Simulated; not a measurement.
Results of a calculation; reference values are marked as such.
Ra V, 84 electrons, occupied as [Hg] 6p4.

Code: a radial shooting solver on a logarithmic mesh with Libxc functionals. Model: scalar-relativistic Kohn-Sham, r2SCAN, spin-polarised, spherical densities, finite nucleus; open shells are filled with parallel spins first (spin-orbit coupling, left out, can overturn this in heavy ions); meta-GGA in the generalised Kohn-Sham scheme; Fermi nuclear charge, rms radius 5.7211 fm.

Energy parts (hartree):
| part | energy |
|---|---|
| total | -24962.5264 |
| kinetic | 28830.4524 |
| electron-nucleus | -62640.9617 |
| Hartree | 9283.5708 |
| exchange-correlation | -435.5879 |

Orbitals (lengths in bohr, moments of r in powers of bohr; r(90%) holds 90 % of the orbital's charge):
1s up: occ. 1; eigenvalue (hartree) -3832.219; r(90%) 0.0269
1s down: occ. 1; eigenvalue (hartree) -3832.215; r(90%) 0.0269
2s up: occ. 1; eigenvalue (hartree) -706.6971; r(90%) 0.0954
2s down: occ. 1; eigenvalue (hartree) -706.6964; r(90%) 0.0954
2p up: occ. 3; eigenvalue (hartree) -595.8321; r(90%) 0.0922
2p down: occ. 3; eigenvalue (hartree) -595.8297; r(90%) 0.0922
3s up: occ. 1; eigenvalue (hartree) -176.8517; r(90%) 0.232
3s down: occ. 1; eigenvalue (hartree) -176.8503; r(90%) 0.232
3p up: occ. 3; eigenvalue (hartree) -145.5837; r(90%) 0.241
3p down: occ. 3; eigenvalue (hartree) -145.5819; r(90%) 0.241
3d up: occ. 5; eigenvalue (hartree) -116.4601; r(90%) 0.226
3d down: occ. 5; eigenvalue (hartree) -116.4582; r(90%) 0.226
4s up: occ. 1; eigenvalue (hartree) -44.73401; r(90%) 0.492
4s down: occ. 1; eigenvalue (hartree) -44.73030; r(90%) 0.492
4p up: occ. 3; eigenvalue (hartree) -34.46255; r(90%) 0.532
4p down: occ. 3; eigenvalue (hartree) -34.45885; r(90%) 0.532
4d up: occ. 5; eigenvalue (hartree) -23.41706; r(90%) 0.569
4d down: occ. 5; eigenvalue (hartree) -23.41283; r(90%) 0.569
4f up: occ. 7; eigenvalue (hartree) -11.50008; r(90%) 0.605
4f down: occ. 7; eigenvalue (hartree) -11.49540; r(90%) 0.605
5s up: occ. 1; eigenvalue (hartree) -10.42716; r(90%) 1.04
5s down: occ. 1; eigenvalue (hartree) -10.41674; r(90%) 1.04
5p up: occ. 3; eigenvalue (hartree) -7.36058; r(90%) 1.18
5p down: occ. 3; eigenvalue (hartree) -7.35357; r(90%) 1.18
5d up: occ. 5; eigenvalue (hartree) -3.95975; r(90%) 1.46
5d down: occ. 5; eigenvalue (hartree) -3.94798; r(90%) 1.44
6s up: occ. 1; eigenvalue (hartree) -2.63470; r(90%) 2.31
6s down: occ. 1; eigenvalue (hartree) -2.55414; r(90%) 2.30
6p up: occ. 3; eigenvalue (hartree) -1.88433; r(90%) 2.74
6p down: occ. 1; eigenvalue (hartree) -1.79396; r(90%) 2.75

The highest occupied level is 6p down at -48.816 eV. The spin density at the nucleus is -24.73 e/bohr^3 (1s -3.02, 2s 1.40, 3s 2.02, 4s 1.95, 5s 7.49, 6s -34.57).

Run on one thread of a shared host, so times are rough (Arm Neoverse V1): 0.28 s of CPU time, 0.28 s wall, 12 iterations on 2228 mesh points.
